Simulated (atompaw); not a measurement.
## Building the PAW (atompaw) potential for P (PBE, scalar-relativistic).

The input file (atompaw 4.2.0.5):

```
P 15
GGA-PBE scalarrelativistic loggrid 1500 logderivrange -3 5 201
3 3 0 0 0 0
3 1 3
0 0 0
c
c
v
c
v
2
2.10 1.65 1.50 2.05
y
0.1
n
y
-0.05
n
y
0.05
y
1.8
n
custom rrkj gramschmidtortho gaussian
3 0 troulliermartins
1.25
2.10
2.10
2.10
1.55
2.10
PWSCFOUT
UPFDX 0.0125d0 UPFXMIN -7.d0 UPFZMESH 15.d0
END
```

Command:

```bash
atompaw < P.input > P.log
```

Output (summary file):

```
[... start of the log left out ...]
   Valence                  :      -55.14064072563057

 PAW parameters:
       lmax =            2
         rc =    2.1095813147687421
        irc =         1043
   rc_shape =    1.6616001824449453
    rc_vloc =    1.5102767012112630
    rc_core =    2.0598215721874849
   Vloc: Norm-conserving Troullier-Martins with l= 3;e=   0.0000E+00
   Projector type: RRKJ pseudization + Gram-Schmidt ortho.
   Gaussian compensation charge shape with gausstol =   1.0000E-04

 Number of basis functions     6
 No.   n  nodes  l      Energy         Cp coeff         Occ
  1    3    2    0   -0.1026728E+01  0.1000000E+01  0.2000000E+01
  2  999    3    0    0.1000000E+00 -0.2651089E+00  0.0000000E+00
  3    3    1    1   -0.4047436E+00  0.1000000E+01  0.3000000E+01
  4  999    2    1   -0.5000000E-01  0.1612472E-02  0.0000000E+00
  5  999    0    2    0.5000000E-01  0.1000000E+01  0.0000000E+00
  6  999    1    2    0.1800000E+01 -0.2312470E+00  0.0000000E+00

 Eigenvalues of overlap operator (in the basis of projectors):
    1       -3.60537590E+00
    2       -7.30732858E-02
    3        4.37569553E-02
    4        1.87147236E-01
    5        5.72367337E+00
    6        1.01608630E+03

The overlap operator has at least one negative eigenvalue!
It might be not positive definite...
Program is stopping.
This probably means that your projectors are too similar
or that your PAW basis is incomplete.
Advice: try to change your input parameters (f.i. : reference energies).
```

The run stopped because the overlap operator built from these waves and projectors is not positive definite.

The run took about 3.4 s on one core of a shared server CPU.
